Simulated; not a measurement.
Geometry optimisation, RHF/def2-SVP.

The input (input.yaml):

```yaml
crystal:
  periodic: [false, false, false]
  atoms:
    - { symbol: "N", position_ang: [-0.7117, -1.6776, 0.428] }
    - { symbol: Si, position_ang: [0.5244, -0.4118, 0.6323] }
    - { symbol: "N", position_ang: [2.09, -1.2159, 0.5568] }
    - { symbol: O, position_ang: [0.5202, 0.7917, -0.6317] }
    - { symbol: C, position_ang: [-0.6898, 1.592, -0.4877] }
    - { symbol: Se, position_ang: [-2.1819, 0.9156, -1.5174] }
    - { symbol: H, position_ang: [-0.5318, -2.4012, 1.0953] }
    - { symbol: H, position_ang: [-1.614, -1.1733, 0.7233] }
    - { symbol: H, position_ang: [-0.43843, -1.74348, -0.57329] }
    - { symbol: H, position_ang: [2.8463, -0.4661, 0.6835] }
    - { symbol: H, position_ang: [2.2105, -1.6167, -0.3682] }
    - { symbol: H, position_ang: [-0.9834, 1.7698, 0.6049] }
    - { symbol: H, position_ang: [-0.4995, 2.6289, -0.8937] }
    - { symbol: H, position_ang: [-1.3743, 0.9862, -2.7878] }
basis:
  gaussian: { orbitals: def2-SVP }
hamiltonian:
  xc: hf
relax:
  f_tol: 0.02
  max_steps: 50
output:
  orbitals: {}
```

Command:

```bash
$ dft run input.yaml --threads 2 --pin off --max-ram 3072MiB --backend cpu --events-out ev --progress --plain --runs-dir out
```

Problem. Where does it end, and by what steps?

Solution. It converged. After 16 steps the energy has fallen by 3.352 eV; H10 moved furthest, 0.82 Å.

```tsv
step	energy less start (eV)	largest force component (eV/Å)	accepted
0	0.0000	6.043	yes
1	-1.9554	2.646	yes
2	-2.8438	1.278	yes
3	-3.1047	0.972	yes
4	-3.1964	1.409	yes
5	-3.3057	0.505	yes
6	-3.3025	0.591	no
7	-3.3237	0.228	yes
8	-3.3328	0.121	yes
9	-3.3380	0.140	yes
10	-3.3422	0.094	yes
11	-3.3451	0.159	yes
12	-3.3481	0.153	yes
13	-3.3505	0.137	yes
14	-3.3514	0.104	yes
15	-3.3519	0.049	yes
16	-3.3522	0.019	yes
```

```xyz
14
Properties=species:S:1:pos:R:3
N -0.628 -1.736 0.306
Si 0.623 -0.178 1.034
N 2.071 -0.998 0.509
O 0.302 0.674 -0.435
C -0.573 1.703 -0.577
Se -2.397 1.158 -1.154
H -0.648 -2.524 0.933
H -1.570 -1.407 0.157
H -0.264 -2.048 -0.581
H 2.816 -1.135 1.162
H 2.421 -0.905 -0.427
H -0.761 2.247 0.352
H -0.220 2.404 -1.329
H -2.006 0.724 -2.488
```

Whether the end is a true minimum wasn't checked by a vibrational analysis.

The run took 77 s on 2 threads of Intel(R) Xeon(R) Platinum 8259CL CPU @ 2.50GHz (Skylake/Cascade Lake) (shared host), peak memory 0.47 GiB.
